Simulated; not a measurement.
Ds, 110 electrons, occupied as [Rn] 5f14 6d9 7s1 (a chosen configuration; the ground configuration is not known). Method: Dirac Kohn-Sham, PBE, spin-unpolarised, spherical densities, point nucleus; open shells are shared between the two j in proportion to 2j + 1; computed with a radial shooting solver on a logarithmic mesh with Libxc functionals.

Radial electron density D(r) = 4 pi r^2 rho(r):

r (bohr),D(r) (e/bohr)
0.001981,125.7
0.002325,140.8
0.002728,155.7
0.003201,169.6
0.003787,182.2
0.004444,191.1
0.005215,196.2
0.006169,196.7
0.007239,192.6
0.008496,185.0
0.00997,175.7
0.01179,167.3
0.01384,164.2
0.01624,168.5
0.01921,181.3
0.02255,198.6
0.02646,214.6
0.03105,222.1
0.03673,216.4
0.0431,201.0
0.05058,186.5
0.05983,185.2
0.07021,200.7
0.0824,220.1
0.09669,223.5
0.1144,200.3
0.1342,168.7
0.1575,154.4
0.1863,165.1
0.2187,175.0
0.2566,157.7
0.3011,117.6
0.3562,81.30
0.418,69.90
0.4906,71.01
0.5803,67.07
0.681,54.65
0.7991,40.43
0.9378,29.39
1.109,21.36
1.302,15.69
1.528,11.21
1.807,7.599
2.121,5.044
2.489,3.169
2.921,1.838
3.455,0.9245
4.054,0.4219
4.758,0.1667
5.628,0.05249
6.605,0.01422
7.751,0.003054
9.096,0.0005075

D(r) has 5 maxima, at r = 0.00579, 0.0315, 0.0914, 0.217, 0.502 bohr, and minima at 0.0137, 0.0557, 0.158, 0.428 bohr, inside which lie 2.22, 10.57, 30.24, 63.51 electrons.

Run time: the run behind this took 0.3 s of wall time on one thread of Intel Xeon Platinum 8488C. The host was shared with other jobs, which can slow a run.
